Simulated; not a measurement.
All-electron atom: Ra in [Rn] 7s2 (the NIST ground configuration).

All-electron calculation, scalar-relativistic Kohn-Sham, PBEsol, spin-polarised, spherical densities, finite nucleus; Fermi nuclear charge, rms radius 5.7211 fm; hard spherical wall at 20 bohr. Program: a radial shooting solver on a logarithmic mesh with Libxc functionals.

Energy parts (eV):
total: -679105.25
kinetic: 784165.64
electron-nucleus: -1707385.34
Hartree: 255811.46
exchange-correlation: -11697.02

Orbitals (lengths in bohr, moments of r in powers of bohr; r(max) is where P^2 peaks):
\begin{tabular}{lrrrr}
orbital & occ. & eigenvalue (eV) & <r> & r(max) \\ \hline
1s & 2 & -104085.9 & 0.01457 & 0.008788 \\
2s & 2 & -19131.47 & 0.06122 & 0.05168 \\
2p & 6 & -16131.43 & 0.05640 & 0.04364 \\
3s & 2 & -4745.757 & 0.1579 & 0.1459 \\
3p & 6 & -3902.489 & 0.1611 & 0.1476 \\
3d & 10 & -3117.711 & 0.1463 & 0.1204 \\
4s & 2 & -1163.850 & 0.3441 & 0.3260 \\
4p & 6 & -887.7648 & 0.3688 & 0.3464 \\
4d & 10 & -592.1617 & 0.3843 & 0.3503 \\
4f & 14 & -272.5861 & 0.3877 & 0.3078 \\
5s & 2 & -242.1554 & 0.7317 & 0.6886 \\
5p & 6 & -159.5896 & 0.8255 & 0.7651 \\
5d & 10 & -69.2036 & 0.9960 & 0.8814 \\
6s & 2 & -34.9838 & 1.674 & 1.517 \\
6p & 6 & -16.6140 & 2.095 & 1.833 \\
6d & 0 & -1.3312 & 4.256 & 3.026 \\
7s & 2 & -3.3049 & 4.713 & 4.075 \\
7p & 0 & -0.9898 & 6.781 & 5.690 \\
\end{tabular}

The highest occupied level is 7s at -3.305 eV. The electron density at the nucleus is 4.841e+06 e/bohr^3 (large components only). Summed over all electrons, <r^2> = 109.2 bohr^2, which gives a Langevin (diamagnetic) susceptibility term of -86.5 x 10^-6 cm^3/mol. The density falls to 0.001 e/bohr^3 at r = 5.51 bohr.

Run time: the run behind this needed 0.42 s of wall time on one thread (processor not recorded).
